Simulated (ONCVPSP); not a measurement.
Plane-wave convergence, ONCV potential for V

- Element: V (Z = 23)
- Generator: ONCVPSP 4.0.1
- Type: optimised norm-conserving Vanderbilt (ONCV)
- Functional: PBE
- Relativity: fully relativistic
- Frozen core: [Ar]
- Valence charge: 5
- Reference configuration: 3d3 4s1 (charge +1)
- Partial waves: 4s: rc 2.70 bohr, ncon 5, nbas 8, qcut 3.1 1/bohr, 2 projectors, debl 2.4 Ha; p scattering state at 0.33 Ha: rc 2.25 bohr, ncon 4, nbas 8, qcut 3.1 1/bohr, 2 projectors, debl 2.9 Ha; 3d: rc 1.30 bohr, ncon 5, nbas 9, qcut 12.3 1/bohr, 2 projectors, debl 3.5 Ha
- Local potential: polynomial inside 1.15 bohr (lpopt 1, dvloc0 3 Ha)
- Core correction: Teter function, fcfact 4, rcfact 1.75

Open shells are filled in proportion to 2j + 1.

In the p channel the program set the typed energies aside and used 0.050, 2.950 Ha (j = l + 1/2; the other j can differ).

Problem. For each optimised wave give the share of its norm inside rc, the residual kinetic energy above qcut (Ha) and the cutoffs (Ha) for errors of 10, 1, 0.1 and 0.01 mHa per electron.

Solution.

```
               wave  norm inside rc  residual KE  10 mHa  1 mHa  0.1 mHa  0.01 mHa
                 4s           0.415      5.3e-05     2.2    3.5      4.5       8.0
      s projector 2           0.123      4.8e-03     4.6    6.6     24.6      30.7
p projector 1 j=3/2           0.083      3.2e-04     0.9    3.0     28.9      40.9
p projector 2 j=3/2           0.139      7.1e-02    23.0   51.4     61.0      89.5
p projector 1 j=1/2           0.127      1.3e-03     0.8    6.9     37.2      44.6
p projector 2 j=1/2           0.140      8.4e-02    41.2   53.3     68.9     104.3
           3d j=5/2           0.553      4.1e-06    46.2   57.3     65.9      73.2
d projector 2 j=5/2           0.083      2.9e-05    48.9   61.4     70.7     101.2
           3d j=3/2           0.556      4.2e-06    46.3   57.3     66.0      73.3
d projector 2 j=3/2           0.083      2.9e-05    49.0   61.5     70.8     101.6
```

The occupied waves need 57 Ha and 66 Ha for 1 and 0.1 mHa. Note: no bound ghost flagged; GHOST(+) flagged for s at 9.2 eV, p1/2 at 93.1 eV, p3/2 at 95.4 eV. 2 of 4 tests not solved or not reliable.

The ONCVPSP run behind this took 18 s on one thread (processor not recorded).
